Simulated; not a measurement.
# Match the barriers

Saddle point of CH₉FOSi, closed shell (CH₆Si ([CH3][SiH3]) + H₂O + HF → SiH₃F ([F][SiH3]) + CH₄ + H₂O; bonds formed: Si1–F7, C2–H8, H6–O9; bonds broken: Si1–C2, H6–F7, H8–O9), PBE0-D4/def2-TZVP structure:

Si1  (-0.096, 1.204, 0.018)
C2  (1.141, -0.399, -0.334)
H3  (0.472, 1.746, -1.281)
H4  (-1.526, 1.156, -0.420)
H5  (0.398, 2.270, 0.928)
H6  (-1.175, -0.872, 0.980)
F7  (-0.630, 0.313, 1.542)
H8  (-0.176, -0.956, -0.203)
O9  (-1.145, -1.555, 0.199)
H10  (1.402, -0.519, -1.384)
H11  (1.357, -1.315, 0.231)
H12  (1.877, 0.296, 0.095)
H13  (-1.899, -1.369, -0.372)
(Å)

Program: an electronic-structure code. Basis: def2-TZVPP, with def2-QZVPP for the basis limit. Cores are frozen in the correlated methods. B3LYP uses VWN-RPA correlation. Extrapolation: Hartree–Fock as exp(−7.88 √X), correlation as X^−2.97. Four methods, as single points on the PBE0-D4 structures, gave these electronic barriers from the start structure: 1.086, 2.025, 2.093, 2.973 eV.

**Question.** The methods were, in alphabetical order, B3LYP-D4, CCSD(T), HF, SPW92. Which gave which? (Judge from chemistry; the calculation decides.)

**Answer.** The calculation gives: SPW92 1.086; B3LYP-D4 2.025; CCSD(T) 2.093; HF 2.973 eV. For comparison, CCSD(T) at an estimated basis limit (MP2 extrapolated from triple and quadruple zeta, plus CCSD(T) − MP2 in triple zeta) gives 2.069 eV.

T1 diagnostic: at most 0.011.

Labels in which every atom is bracketed show which atoms are joined, not bond orders.

For scale, one of the runs: CCSD(T)/def2-TZVPP, 261 basis functions, launched by `dft run in.yaml --threads 8 --pin off --events-out ev --progress --plain --max-ram 19148MiB`. The run took 95 s on 8 CPU threads of an Arm Neoverse V2 (shared host), with 6.4 GiB of host memory at its peak.
